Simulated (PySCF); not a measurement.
Compound: Pt(allyl)I(PH3), C3H8IPPt (singlet state).
Z-matrix (Å and degrees, PBE0-D3(BJ)/def2-SVP geometry), rows numbered from 1:
```
Pt
C   1  2.1641
C   2  1.4145  1   69.41
C   3  1.4230  1   71.10  2   130.19
H   2  1.0959  1  102.17  3  -118.30
H   2  1.0923  1  118.76  3   113.07
H   3  1.0957  1  114.30  2  -114.93
H   4  1.0966  1  105.09  3   116.89
H   4  1.0943  1  120.21  3  -111.97
I   1  2.6628  2   98.15  3  -154.80
P   1  2.2799  2  172.78  3    56.02
H  11  1.4153  1  116.86  2  -161.26
H  11  1.4167  1  116.90  2    81.12
H  11  1.4219  1  121.25  2   -39.59
```

Computed with PySCF 2.14.0, PBE0-D3(BJ)/def2-SVP geometry optimisation, gas phase, def2 core potentials past Kr.

Masses are those of the commonest isotopes; rigid-rotor values at the optimised geometry. The values belong to one conformer.

(1) What are A, B and C (MHz)?

(2) Classify the top.

(3) Is it planar, by Δ = Ic − Ia − Ib?

(4) Give the coordinates in the principal-axis frame, origin at the centre of mass.

(5) List the rotational levels J(Ka,Kc) to J = 4 (MHz).

(6) Which lines would a microwave search look for?

(7) Estimate the classical rotational partition function at 10 K, 100 K and 500 K.

## Answers

(1) Ia = 295.84, Ib = 800.85, Ic = 1073.30 u·Å²; 505379 MHz·u·Å²/I gives A = 1708, B = 631.1, C = 470.9 MHz.

(2) An asymmetric top: κ = (2 × 631.1 − 1708 − 470.9)/(1708 − 470.9) = -0.74.

(3) Not planar: Δ = Ic − Ia − Ib = -23.39 u·Å². For a rigid frame Δ = −2 Σ m c², so Σ m c² = 11.69 u·Å² lies off the ab plane: 8.28 from hydrogen and 3.41 from heavier atoms. The atom farthest from that plane is 1.51 Å away.

(4) The sense of each axis is arbitrary; atoms in the order of the calculation.
| atom | mass (u) | a (Å) | b (Å) | c (Å) |
| --- | --- | --- | --- | --- |
| Pt1 | 194.965 | -0.729 | 0.002 | -0.005 |
| C2 | 12.000 | -1.196 | 2.109 | -0.174 |
| C3 | 12.000 | -2.263 | 1.410 | 0.437 |
| C4 | 12.000 | -2.837 | 0.301 | -0.246 |
| H5 | 1.008 | -1.181 | 2.262 | -1.259 |
| H6 | 1.008 | -0.617 | 2.824 | 0.413 |
| H7 | 1.008 | -2.454 | 1.547 | 1.507 |
| H8 | 1.008 | -2.997 | 0.349 | -1.329 |
| H9 | 1.008 | -3.548 | -0.332 | 0.294 |
| I10 | 126.904 | 1.926 | 0.205 | 0.001 |
| P11 | 30.974 | -0.479 | -2.264 | 0.028 |
| H12 | 1.008 | 0.407 | -2.795 | 0.995 |
| H13 | 1.008 | 0.058 | -2.866 | -1.136 |
| H14 | 1.008 | -1.592 | -3.125 | 0.229 |

(5) Above 0(0,0):
J = 1: 1(0,1) 1102, 1(1,1) 2179, 1(1,0) 2339
J = 2: 2(0,2) 3289, 2(1,2) 4223, 2(1,1) 4703, 2(2,1) 7935, 2(2,0) 7952
J = 3: 3(0,3) 6530, 3(1,3) 7278, 3(1,2) 8238, 3(2,2) 11241, 3(2,1) 11323, 3(3,1) 17037, 3(3,0) 17038
J = 4: 4(0,4) 10781, 4(1,4) 11336, 4(1,3) 12930, 4(2,3) 15636, 4(2,2) 15873, 4(3,2) 21475, 4(3,1) 21483, 4(4,1) 29549, 4(4,0) 29549
Those of J = 1 are B + C, A + C and A + B.

(6) The dipole components are |μa| = 4.92 D, |μb| = 2.33 D, |μc| = 0.13 D. The squared components, which scale the intensities, stand as 1.00 : 0.22 : 0.00 (a : b : c). Some lines, for components of 0.1 D or more:

```
type  branch         J(Ka,Kc)    MHz  lower level (cm⁻¹)
   c       Q  4(1,4) ← 4(0,4)    554               0.360
   c       Q  3(1,3) ← 3(0,3)    749               0.218
   b       R  2(0,2) ← 1(1,1)   1110               0.073
   b       Q  2(1,1) ← 2(0,2)   1414               0.110
   a       R  2(1,2) ← 1(1,1)   2044               0.073
   c       R  1(1,0) ← 0(0,0)   2339               0.000
   a       R  3(1,3) ← 2(1,2)   3056               0.141
   b       Q  3(2,1) ← 3(1,2)   3084               0.275
   b       R  2(1,2) ← 1(0,1)   3121               0.037
   a       R  3(0,3) ← 2(0,2)   3241               0.110
   b       Q  2(2,0) ← 2(1,1)   3248               0.157
   b       R  4(0,4) ← 3(1,3)   3503               0.243
   a       R  3(1,2) ← 2(1,1)   3535               0.157
   a       R  4(3,2) ← 3(3,1)   4438               0.568
   c       R  3(1,2) ← 2(0,2)   4949               0.110
   c       Q  4(3,2) ← 4(2,2)   5602               0.529
   b       Q  4(3,1) ← 4(2,2)   5609               0.529
   c       R  2(2,1) ← 1(1,1)   5756               0.073
   b       Q  4(3,2) ← 4(2,3)   5840               0.522
   c       R  4(1,3) ← 3(0,3)   6400               0.218
   b       R  4(2,3) ← 3(1,2)   7397               0.275
   c       R  4(2,3) ← 3(1,3)   8357               0.243
   c       R  3(3,0) ← 2(2,0)   9087               0.265
   b       R  4(4,0) ← 3(3,1)  12512               0.568
```

(7) Point group C1, symmetry number σ = 1; q = (√π/σ)·√((kT/h)³/(ABC)), k/h = 20836.6 MHz/K: 7480 at 10 K, 237000 at 100 K, 2650000 at 500 K.

No PBE0-D3(BJ)/def2-SVP frequencies stand behind this structure, so it isn't proved a minimum. No vibrational averaging or centrifugal distortion is included, and the geometry carries the error of its method. A rigid rotor knows nothing of internal rotation, which can split or shift real lines. Quadrupole hyperfine structure (127I) is left out.

Hardware: an Arm Neoverse N1 with one thread, no GPU, on a shared host. Cost: 5.1 min, 0.64 GiB resident at most. That covers the optimisation of the geometry.
